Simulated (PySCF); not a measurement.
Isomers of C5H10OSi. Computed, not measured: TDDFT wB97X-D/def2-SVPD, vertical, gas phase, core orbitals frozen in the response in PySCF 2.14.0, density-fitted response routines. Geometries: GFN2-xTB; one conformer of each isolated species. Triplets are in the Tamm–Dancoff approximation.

A. `C=C1CO[SiH2][C@H]1C`
B. `C1[C@@H](C(OC)=C)[SiH2]1`
C. `CO[SiH]1CC=CC1`
D. `CO[C@@H]1C=CC[SiH2]1`

Lowest singlet levels (six at most, fewer where fewer were computed) with oscillator strengths:

1. 6.30 eV (f 0.021); 6.66 eV (f 0.033); 6.88 eV (f 0.005); 7.26 eV (f 0.143); 7.41 eV (f 0.015); 7.50 eV (f 0.008); T1 4.58 eV
2. 6.64 eV (f 0.213); 6.86 eV (f 0.068); 7.13 eV (f 0.018); 7.21 eV (f 0.060); 7.56 eV (f 0.005); 7.75 eV (f 0.011); T1 4.32 eV
3. 6.93 eV (f 0.012); 7.22 eV (f 0.147); 7.35 eV (f 0.028); 7.38 eV (f 0.009); 7.46 eV (f 0.012); 7.92 eV (f 0.030); T1 4.60 eV
4. 5.82 eV (f 0.291); 6.34 eV (f 0.061); 6.60 eV (f 0.113); 6.71 eV (f 0.099); 6.76 eV (f 0.002); 6.85 eV (f 0.038); T1 4.33 eV

Question: Match each spectrum to its molecule.

Answer: 1 = D, 2 = A, 3 = C, 4 = B.
- A: S1 at 6.64 eV, HOMO→LUMO (86%); Löwdin shares by element: HOMO carbon 67% or more, oxygen 6% (atoms not listed hold the other 27%); LUMO carbon 47% or more, silicon 14% (atoms not listed hold the other 39%); HOMO -9.06 and LUMO 1.56 eV.
- B: S1 at 5.82 eV, HOMO→LUMO (90%); Löwdin shares by element: HOMO carbon 62% or more, silicon 12% (atoms not listed hold the other 26%); LUMO silicon 37%, hydrogen 20% or more, carbon 10% or more (atoms not listed hold the other 33%); HOMO -7.93 and LUMO 1.75 eV.
- C: S1 at 6.93 eV, HOMO→LUMO+1 (62%), HOMO→LUMO+2 (31%); Löwdin shares by element: HOMO carbon 83% or more (atoms not listed hold the other 17%); LUMO silicon 25%, carbon 24% or more, hydrogen 8% or more, oxygen 8% (atoms not listed hold the other 35%); HOMO -8.82 and LUMO 2.23 eV.
- D: S1 at 6.30 eV, HOMO→LUMO (87%); Löwdin shares by element: HOMO oxygen 37%, carbon 24% or more, silicon 10% (atoms not listed hold the other 30%); LUMO carbon 60% or more (atoms not listed hold the other 40%); HOMO -8.70 and LUMO 2.09 eV.

Cost: 4 timed runs behind this (TDDFT wB97X-D/def2-SVPD; inputs of 17 atoms) took 59 s to 1.9 min of wall time each, on one thread of various Arm Neoverse processors. The hosts were shared with other jobs, which can slow a run.
